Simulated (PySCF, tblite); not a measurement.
Isomers of C3H2ClN3, one GFN2-xTB conformer each. Single-point energies are computed at PBE0/pcSseg-1 (PySCF, gas phase, no added dispersion term), electronic only.

Problem. Rank them by PBE0/pcSseg-1 energy, lowest first (kcal/mol).
A. `Clc1cnnnc1`
B. `c1cnc(Cl)nn1`
C. `Clc1ccnnn1`

Solution. B (0.0), C (16.0), A (16.9).

Neighbours under 2.5 kcal/mol apart (Clc1ccnnn1 and Clc1cnnnc1) can change places with a better method, another conformer or zero-point energy. GFN2-xTB itself gives, in the same order: 0.0, 12.8, 13.5. Both levels put the same isomer lowest; measured from each level's own lowest isomer, the values differ by up to 3.4 kcal/mol (Clc1cnnnc1: 13.5 against 16.9).

Problem. Which frontier levels, dipoles and rotational constants go with these structures?

Solution. 
```
    SMILES  HOMO (eV, PBE0/pcSseg-1)  LUMO (eV)  dipole (D)     A, B, C (MHz)
Clc1nccnn1                     -7.32      -2.48        3.42  6330, 1753, 1373
Clc1ccnnn1                     -7.53      -2.30        4.65  6428, 1675, 1329
Clc1cnnnc1                     -7.58      -2.25        3.80  6465, 1617, 1293
```

Problem. What happens when harmonic zero-point energies from GFN2-xTB frequencies are added?

Solution. 
```tsv
SMILES	ZPE (kcal/mol)	electronic (kcal/mol)	with ZPE (kcal/mol)
Clc1nccnn1	32.6	0.0	0.0
Clc1ccnnn1	32.4	16.0	15.8
Clc1cnnnc1	32.4	16.9	16.8
```

The zero-point energies span 0.2 kcal/mol. The order is unchanged.

Wall time of the runs with 9 atoms in the input: PBE0/pcSseg-1 NMR shielding in PySCF (3 runs), 9.2 to 20 s each. They ran on one thread of various Arm Neoverse processors. Each time covers all that its run computed. The hosts were shared with other jobs, which can slow a run.
